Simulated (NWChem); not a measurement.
```tsv
	SMILES	formula	geometry optimised at
A	C#CB(F)F	C2HBF2	PBE0/def2-SVP
B	[I][Sn][Cl]	SnICl, singlet	PBE0/def2-SVP
C	CS[Te][SiH3]	CH6SSiTe	PBE-D3(BJ)/def2-SVP
D	[O](C)[Cu]<-[NH3]	CH6CuNO	B3LYP/6-31G* (spherical d)
```

Rank by dipole moment, lowest first, as NWChem gives it at TPSS/def2-SVPD; def2 core potentials past Kr. Flexible species stand in one conformer each, which need not be the lowest.

C (1.49 D), A (1.93 D), B (2.87 D), D (7.12 D)
